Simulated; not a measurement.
The barium ion Ba4+, 52 electrons, occupied as [Kr] 4d10 5p4 6p2 (not the ground configuration).

All-electron calculation, scalar-relativistic Kohn-Sham, r2SCAN, spin-polarised, spherical densities, finite nucleus; open shells are filled with parallel spins first (spin-orbit coupling, left out, can overturn this in heavy ions); meta-GGA in the generalised Kohn-Sham scheme; Fermi nuclear charge, rms radius 4.8378 fm. Program: a radial shooting solver on a logarithmic mesh with Libxc functionals.

Energy parts (hartree):
| part | energy |
|---|---|
| total | -8128.8803 |
| kinetic | 8581.4138 |
| electron-nucleus | -19565.8605 |
| Hartree | 3051.7114 |
| exchange-correlation | -196.1449 |

Orbitals (lengths in bohr, moments of r in powers of bohr; <r^-3> diverges for s and p1/2):
| orbital | occ. | eigenvalue (hartree) | <r^2> | <r> | <r^-3> |
|---|---|---|---|---|---|
| 1s up | 1 | -1373.603 | 0.0008888 | 0.02558 | - |
| 1s down | 1 | -1373.593 | 0.0008888 | 0.02558 | - |
| 2s up | 1 | -219.5346 | 0.01420 | 0.1097 | - |
| 2s down | 1 | -219.5329 | 0.01420 | 0.1097 | - |
| 2p up | 3 | -196.9619 | 0.01130 | 0.09620 | 7028 |
| 2p down | 3 | -196.9550 | 0.01130 | 0.09620 | 7027 |
| 3s up | 1 | -48.22652 | 0.09701 | 0.2913 | - |
| 3s down | 1 | -48.22125 | 0.09700 | 0.2913 | - |
| 3p up | 3 | -40.94600 | 0.09718 | 0.2895 | 1388 |
| 3p down | 3 | -40.93869 | 0.09716 | 0.2895 | 1388 |
| 3d up | 5 | -30.38386 | 0.08383 | 0.2665 | 189.9 |
| 3d down | 5 | -30.37608 | 0.08381 | 0.2665 | 189.9 |
| 4s up | 1 | -11.18648 | 0.5105 | 0.6730 | - |
| 4s down | 1 | -11.16914 | 0.5108 | 0.6733 | - |
| 4p up | 3 | -8.81848 | 0.5782 | 0.7134 | 288.5 |
| 4p down | 3 | -8.80190 | 0.5772 | 0.7132 | 287.9 |
| 4d up | 5 | -5.36370 | 0.7296 | 0.7935 | 32.25 |
| 4d down | 5 | -5.34105 | 0.7215 | 0.7900 | 32.40 |
| 5s up | 0 | -3.05648 | 2.601 | 1.528 | - |
| 5s down | 0 | -2.91326 | 2.623 | 1.533 | - |
| 5p up | 3 | -2.40009 | 3.213 | 1.695 | 52.82 |
| 5p down | 1 | -2.26716 | 3.281 | 1.713 | 51.59 |
| 5d up | 0 | -1.49279 | 5.153 | 2.133 | 5.024 |
| 5d down | 0 | -1.39191 | 5.171 | 2.143 | 4.694 |
| 6p up | 2 | -1.01974 | 13.28 | 3.468 | 13.48 |

The highest occupied level is 6p up at -27.748 eV. The configuration is held as typed, so some empty levels lie below it. The spin density at the nucleus is 2.436 e/bohr^3 (1s -1.384, 2s 0.567, 3s 0.853, 4s 2.399). The electron density at the nucleus is 3.339e+05 e/bohr^3 (large components only). Summed over all electrons, <r^2> = 52.93 bohr^2, which gives a Langevin (diamagnetic) susceptibility term of -41.9 x 10^-6 cm^3/mol. The density falls to 0.001 e/bohr^3 at r = 4.83 bohr.

Cost: the calculation behind this took 0.22 s on one thread (processor not recorded).
